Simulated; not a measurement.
The numbers below are computed, except where a source is named.
Kinetic energies: the exact non-interacting value of the Kohn-Sham orbitals and orbital-free approximations, in hartree. Species: Am [Rn] 5f7 7s2; Cu [Ar] 3d10 4s1. Code: a radial shooting solver on a logarithmic mesh with Libxc functionals. Model: non-relativistic Kohn-Sham, exchange-only B88, spin-polarised, spherical densities, point nucleus. Every spin shell is full or empty, so the densities are truly spherical. Functionals are evaluated on that one density, not self-consistently.

[
 {"functional": "exact", "Am": "27696.1", "Cu": "1639.28"},
 {"functional": "Thomas-Fermi", "Am": "26491", "Cu": "1533.4"},
 {"functional": "von Weizsacker", "Am": "9252.4", "Cu": "818.48"},
 {"functional": "TF + vW", "Am": "35743", "Cu": "2351.8"},
 {"functional": "TF + vW/9", "Am": "27519", "Cu": "1624.3"},
 {"functional": "TF + vW/5", "Am": "28341", "Cu": "1697.1"},
 {"functional": "LC94", "Am": "27708", "Cu": "1636.8"},
 {"functional": "APBEK", "Am": "27713", "Cu": "1638.3"},
 {"functional": "Perdew 92", "Am": "27521", "Cu": "1624.5"},
 {"functional": "Thakkar", "Am": "27471", "Cu": "1629.7"},
 {"functional": "Pearson", "Am": "27482", "Cu": "1617.1"},
 {"functional": "LKT", "Am": "31831", "Cu": "2026.6"},
 {"functional": "PG1", "Am": "30914", "Cu": "1946.0"},
 {"functional": "DePristo-Kress", "Am": "27644", "Cu": "1635.5"},
 {"functional": "Ernzerhof", "Am": "27571", "Cu": "1630.8"}
]

Of two timed runs behind this, the shorter needed 0.29 s of wall time and the longer 0.49 s, on one thread (processor not recorded).
